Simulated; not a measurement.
`C#CC[SiH3]` → `CC1=C[SiH2]1`  (isomerisation)

Program: an electronic-structure code. Geometries: PBE0-D4/def2-TZVP. ΔE: electronic, gas phase. CCSD(T)/CBS adds triple-zeta CCSD(T) − MP2 to the extrapolated MP2 energy (def2 sets, frozen cores). Functionals use def2-TZVPP. B3LYP here is the variant with VWN-RPA as its local correlation; programs differ in this. HSE06 is defined as in plane-wave codes.

```tsv
level	ΔE (kJ/mol)	difference from CCSD(T)/CBS
B3LYP-D4	-2.0	0.2
B3LYP	-1.2	1.0
r2SCANh	-19.8	-17.6
HSE06	-24.1	-21.9
BHLYP	-1.1	1.1
LC-ωPBE	-21.0	-18.8
RPA@PBE/def2-TZVPP	-2.4	-0.2
HF/def2-SVP	12.9	15.1
SCS-MP2/def2-TZVPP	6.1	8.3
MP2/def2-QZVPP	-1.2	1.0
CCSD(T)/CBS	-2.2	0
```

Problem. What do rigid-rotor, harmonic-oscillator terms from PBE0-D4/def2-TZVP frequencies (298.15 K, 1 bar) make of the CCSD(T)/CBS value? (Estimate.)

Solution. The calculation gave: ΔZPE = +10.2 kJ/mol, ΔH = +6.6 kJ/mol, ΔS = -11 J/(mol·K), ΔG = +9.8 kJ/mol.

Largest T1 diagnostic among the species: 0.012.

In def2-TZVPP, CCSD(T) changes the Hartree–Fock value by −16.5 kJ/mol (the triples alone add −2.4 kJ/mol) and MP2 changes it by −15.9 kJ/mol. From BLYP to BHLYP (50 % exact exchange), in def2-TZVPP and without D4, ΔE moves by −3.7 kJ/mol. Leaving LDA and LC-ωPBE aside and taking each functional with its dispersion term where it has one, the values, not all of them listed here, spread over 26.3 kJ/mol, from B97M-V to BLYP-D4. LDA lies −12.8 kJ/mol from PBE without D4.

CCSD(T)/CBS has its own doubt, a few kJ/mol and more with outer-core shells, so smaller differences from it don't rank the levels.

Wall times of runs on species here (10 atoms): BLYP-D4/def2-TZVPP single point (2 runs), 1.7 to 2.5 s each; CCSD(T)/def2-SVP single point (2 runs), 2.6 to 2.9 s each; PBE0-D4/def2-TZVP relaxation (2 runs), 17 to 22 s each; PBE0-D4/def2-TZVP vibrational analysis (2 runs), 1.9 to 2.2 min each. They ran on 2 threads of AMD EPYC 9R14 or Arm Neoverse V2. The hosts were shared, so the times are rough. The program was a development build.
